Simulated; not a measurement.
Coupled-cluster diagnostics for the cluster Si2W2.

Geometry of the singlet (PBE0-D4/def2-SVP):

Cartesian coordinates in Å:
```
W 1.0461 0.3689 -1.6298
W -2.2349 0.1537 1.4974
Si 1.7742 -0.7598 0.1548
Si -0.5855 0.2371 -0.0224
```

In the def2 sets W takes a core potential; there is no spin–orbit coupling. Correlated methods freeze 10 core orbitals; core or outer-core shells of W are correlated, in sets that lack core-valence functions. Another isomer (singlet) lies 6.58 eV lower at PBE0-D4/def2-TZVP; other spin states weren't run for this one.

Q: Estimate the CCSD(T) correlation energy, the shares of MP2 and (T), T1 and the reference's ⟨S²⟩ for: charge 0, singlet, own geometry in def2-TZVPP; and the rough time on 4 threads of Arm Neoverse V1 on a shared host.

A: 
```
                          state       basis  correlation (eV)  MP2 share (%)  (T) share (%)     T1  ⟨S²⟩ (pure)  wall time                            remarks
charge 0, singlet, own geometry  def2-TZVPP           -31.894           98.3            7.8  0.061  0.00 (0.00)    3.9 min  large T1, restricted SCF unstable
```
Customary marks for T1 are 0.02 (closed shells), 0.045 (open shells) and about 0.05 (3d metals). T1 exceeds 0.02 in 1 of 1 rows and 0.045 in 1; the higher it lies, the less the single-reference result can be trusted.
